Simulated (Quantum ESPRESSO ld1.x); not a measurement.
Values are calculated unless marked as measured or tabulated.
Fm3+, configuration [Rn] 5f9 7s1 7p1 (not the ground configuration). Code: ld1.x of Quantum ESPRESSO 7.5. Model: scalar-relativistic Kohn-Sham, BLYP, spin-unpolarised, spherical densities, point nucleus.

Normalised radial functions P(r) = r R(r), r in bohr:

```
   r/bohr * 7p (the largest magnitude, 0.549, reaches the edge; | marks zero)
   0.0013                             *
 0.002085                             *
 0.003342                             *
 0.005358                             |*
 0.008659                             | *
  0.01388                             |  *
  0.02226                             |   *
  0.03597                             |  *
  0.05766                            *|
  0.09244                        *    |
   0.1482                             *
   0.2395                             |       *
    0.384                        *    |
   0.6156                     *       |
   0.9948                             |              *
    1.595                             |     *
    2.557  *                          |
    4.099   *                         |
    6.625                        *    |
    10.62                             *
```

7p: eigenvalue -20.846 eV, 5 radial nodes at r = 0.0531, 0.150, 0.340, 0.734, 1.74 bohr, <r> = 3.41 bohr, 90 % of the charge inside 4.80 bohr.

Run time: the calculation behind this took 1.5 s on one thread (processor not recorded).
